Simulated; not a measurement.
Question: Species: U65+. Configuration: [Ar] 3d9. Calculated with a radial shooting solver on a logarithmic mesh with Libxc functionals: Dirac Kohn-Sham, LB94 model potential, spin-unpolarised, spherical densities, finite nucleus; open shells fill j = l - 1/2 first; Fermi nuclear charge, rms radius 5.8571 fm. Some entries of the table are withheld. Estimate them.

| orbital | occ. | eigenvalue (hartree) | <r> (bohr) |
|---|---|---|---|
| 1s1/2 | 2 | (1) | (2) |
| 2s1/2 | 2 | -954.0027 | 0.05629 |
| 2p1/2 | 2 | (3) | 0.04550 |
| 2p3/2 | 4 | (4) | 0.05565 |
| 3s1/2 | 2 | -348.3890 | (5) |
| 3p1/2 | 2 | -336.8034 | (6) |
| 3p3/2 | 4 | -302.1778 | (7) |
| 3d3/2 | 4 | (8) | 0.1299 |
| 3d5/2 | 5 | (9) | 0.1349 |

Answer: 
(1) 1s1/2 eigenvalue (hartree): -4423.846
(2) 1s1/2 <r> (bohr): 0.01364
(3) 2p1/2 eigenvalue (hartree): -928.0061
(4) 2p3/2 eigenvalue (hartree): -785.3591
(5) 3s1/2 <r> (bohr): 0.1438
(6) 3p1/2 <r> (bohr): 0.1346
(7) 3p3/2 <r> (bohr): 0.1514
(8) 3d3/2 eigenvalue (hartree): -284.2384
(9) 3d5/2 eigenvalue (hartree): -277.0101

The calculation behind this took 0.14 s of wall time on one thread (processor not recorded).
